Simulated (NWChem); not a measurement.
# C2H3FO2Si; SMILES O=C1O[SiH2][C@H]1F

```xyz
9

O     -1.0933     1.8195    -0.1628
C     -0.6475     0.7424     0.0540
O     -1.3260    -0.4432    -0.0193
Si     0.0927    -1.4323    -0.0354
C      0.7738     0.2844     0.4341
F      1.7858     0.9257    -0.1935
H      0.4123    -1.9487    -1.3890
H      0.0375    -2.5052     0.9889
H      0.8826     0.3853     1.5310
```
Atoms are numbered in this order, from 1.

Program: NWChem. Pople sets run with spherical d functions. Coordinates come from a PBE0/def2-SVP optimisation. Vzz is the largest principal value of the second derivative of the potential at the nucleus (NWChem prints the opposite sign); η is the asymmetry. Non-relativistic.

Problem. Estimate the computed values for Hartree-Fock/6-31G*. Quantities: Vzz O1 (a.u.); η O1; Vzz O3 (a.u.); η O3.

Solution. Vzz O1 (a.u.): -1.679
η O1: 0.22
Vzz O3 (a.u.): 1.246
η O3: 0.22
